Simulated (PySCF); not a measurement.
Ga2(mu-NH2)2(Cl)4 (Cl4Ga2H4N2), SMILES [Ga]([Cl])([NH2])[Cl].[Cl][Ga]([NH2])[Cl] (of the two monomers; the molecule is their bridged dimer), neutral, multiplicity 1.

Geometry optimised at B3LYP-D3(BJ)/def2-SVP. The isomer is the one that the SMILES or the coordinates give; other isomers of the formula were not compared. One conformer was computed; it need not be the lowest.

The numbers are results of PBE/def2-SVP (PySCF), not measurements.

Symmetry labels are those of the subgroup D2h that the program uses (full group D2h).

Question: List the valence orbital energies around the gap with their symmetry. (An estimate is asked for; the answer gives what the named calculation found.)

Answer: 
| orbital | symmetry | energy (eV) |
|---|---|---|
| HOMO−7 | B3u | -7.80 |
| HOMO−6 | Ag | -7.73 |
| HOMO−5 | Au | -7.52 |
| HOMO−4 | B1g | -7.51 |
| HOMO−3 | B1u | -7.48 |
| HOMO−2 | B2u | -7.44 |
| HOMO−1 | B3g | -7.39 |
| HOMO | B2g | -7.35 |
| LUMO | Ag | -1.73 |
| LUMO+1 | B1u | -0.82 |
| LUMO+2 | B3u | -0.51 |
| LUMO+3 | Ag | 0.06 |
